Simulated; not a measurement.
Task: Isoelectronic series with 24 electrons, all held in the configuration [Ar] 3d6, which need not be the ground one along the series. All-electron calculation, Dirac Kohn-Sham, PBE, spin-unpolarised, spherical densities, point nucleus; open shells fill j = l - 1/2 first. Program: a radial shooting solver on a logarithmic mesh with Libxc functionals. Total energies (hartree) and mean radii <r> (bohr) (* marks an orbital that is empty in some or all of the ions):

ion    E (hartree)  4p1/2*  4s1/2*   3d5/2   3d3/2
Ho43+  -11210.4269  0.4228  0.4285  0.1957  0.1921
Er44+  -11593.6803  0.4140  0.4198  0.1920  0.1884
Tm45+  -11984.4931  0.4054  0.4113  0.1885  0.1848
Yb46+  -12382.9508  0.3972  0.4032  0.1851  0.1814
Lu47+  -12789.1424  0.3892  0.3953  0.1818  0.1780
Hf48+  -13203.1602  0.3815  0.3877  0.1787  0.1748
W50+   -14055.0622  0.3669  0.3733  0.1727  0.1687
Re51+  -14493.1503  0.3600  0.3664  0.1698  0.1658
Os52+  -14939.4725  0.3532  0.3597  0.1670  0.1630
Ir53+  -15394.1416  0.3467  0.3532  0.1644  0.1603
Pt54+  -15857.2749  0.3404  0.3469  0.1618  0.1576
Au55+  -16328.9949  0.3342  0.3408  0.1592  0.1551
Hg56+  -16809.4292  0.3283  0.3348  0.1568  0.1526
Tl57+  -17298.7111  0.3225  0.3291  0.1544  0.1502
Pb58+  -17796.9799  0.3168  0.3234  0.1521  0.1478
Bi59+  -18304.3811  0.3113  0.3180  0.1499  0.1455
Po60+  -18821.0668  0.3060  0.3126  0.1477  0.1433
At61+  -19347.1963  0.3008  0.3075  0.1456  0.1412
Rn62+  -19882.9366  0.2957  0.3024  0.1436  0.1391
Fr63+  -20428.4625  0.2908  0.2975  0.1416  0.1370
Ra64+  -20983.9576  0.2860  0.2926  0.1396  0.1350
Ac65+  -21549.6145  0.2813  0.2879  0.1377  0.1331
Th66+  -22125.6359  0.2767  0.2833  0.1359  0.1312

Estimate the row of Ta49+.

Result: E (hartree) -13625.1002; 4p1/2* 0.3741; 4s1/2* 0.3804; 3d5/2 0.1756; 3d3/2 0.1717.

Time and hardware: 24 timed runs behind this took 0.08 s of wall time each, on one thread (processor not recorded).
